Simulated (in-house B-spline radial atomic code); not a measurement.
# Ionising Th⁸⁺ with different functionals

Computed with an all-electron radial atomic-structure program (B-spline basis): four-component Dirac-Coulomb Hamiltonian, Fermi nucleus of rms radius 5.7848 fm, spin-restricted, spherical fractional occupations for the functionals. The ionisation energy is the difference of two self-consistent energies, [Xe] 4f14 5d10 6s2 6p2 → [Xe] 4f14 5d10 6s2 6p1, without Breit or QED terms; ε is the level of the shell that loses the electron (mean over j). The electron is taken from both j subshells in proportion to 2j + 1, so the result is a j average, not the step between ground levels.

Hybrids are left out here: with spherical fractional occupations of an open shell their exact exchange keeps a self-interaction that integer-occupation calculations don't have.

```tsv
method	rung	ΔSCF (eV)	-ε(6p) (eV)
LDA VWN5	LDA	113.54	106.78
relativistic LDA	LDA	113.41	106.65
LDA PW92	LDA	?	?
LDA exchange-only	LDA	111.91	105.14
PBE	GGA	112.97	106.24
PBEsol	GGA	113.07	106.36
BLYP	GGA	113.01	106.23
RPBE	GGA	?	?
PW91	GGA	113.12	106.39
BP86	GGA	113.17	106.46
AM05	GGA	113.08	106.37
OLYP	GGA	112.85	106.19
```

Task: What does RPBE give?

Result: ΔSCF 112.78 eV, and -ε(6p) = 106.08 eV.

Task: What does LDA PW92 give?

Result: ΔSCF 113.54 eV, and -ε(6p) = 106.77 eV.

Task: How do they compare with the NIST value?

Result: NIST lists 118 eV ± 2.2 (tabulated theory, ground level to ground level). Errors run from -6.09 to -4.46 eV. The correlated functionals all miss on the same side by more than they spread, so the cause is common to them (Breit-QED terms, spin polarisation, the choice among j levels, multiplet and fine-structure energies, or a listed next ion that isn't the cheapest removal here) and closeness doesn't rank the functionals.

Run times: 12 timed runs behind this took 1.4 to 1.8 s of wall time each (median 1.5 s), on one thread (processor not recorded).
